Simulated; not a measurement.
Dispersion coefficients C6 (hartree bohr^6) between ground-configuration atoms and ions, from the Casimir-Polder integral (3/pi) of alpha_A(iw) alpha_B(iw). Method: scalar-relativistic Kohn-Sham, LDA (Slater exchange, Perdew-Wang correlation), spin-unpolarised, spherical densities, finite nucleus; Fermi nuclear charge, rms radius of each element as measured or else 0.836 A^(1/3) + 0.57 fm; computed with a radial shooting solver on a logarithmic mesh with Libxc functionals. Response by self-consistent Sternheimer equations with the Hartree and adiabatic LDA kernel, the relativistic mass of each level held fixed and spin-orbit coupling left out. For heavy and open-shell atoms this level of theory can miss by tens of per cent.

| C6 | B2+ | Cs+ | Db3+ | Pb | K | Ti+ | Bh+ |
|---|---|---|---|---|---|---|---|
| B2+ | 8.001 |  |  |  |  |  |  |
| Cs+ | 30.42 | 140.9 |  |  |  |  |  |
| Db3+ | 19.56 | 94.86 | 66.44 |  |  |  |  |
| Pb | 80.65 | 307.1 | 199.9 | 819.9 |  |  |  |
| K | 131.8 | 410.2 | 262.0 | 1392 | 3237 |  |  |
| Ti+ | 45.75 | 168.0 | 108.8 | 466.2 | 822.1 | 267.0 |  |
| Bh+ | 50.18 | 216.3 | 144.0 | 506.6 | 734.0 | 281.1 | 340.8 |

Static polarisabilities (bohr^3): B2+ ([He] 2s1) 6.279, Cs+ ([Xe]) 16.22, Db3+ ([Rn] 5f14 6d2) 10.32, Pb ([Hg] 6p2) 71.14, K ([Ar] 4s1) 256.2, Ti+ ([Ar] 3d2 4s1) 43.13, Bh+ ([Rn] 5f14 6d4 7s2) 31.46. The combination rule 2 Ca Cb / ((alpha_b/alpha_a) Ca + (alpha_a/alpha_b) Cb) gives 493.2 for Pb-Bh+, against 506.6 from the integral.

Cost: 7 timed runs behind this took 0.11 to 1.4 s of wall time each (median 0.75 s), on one thread (processor not recorded).
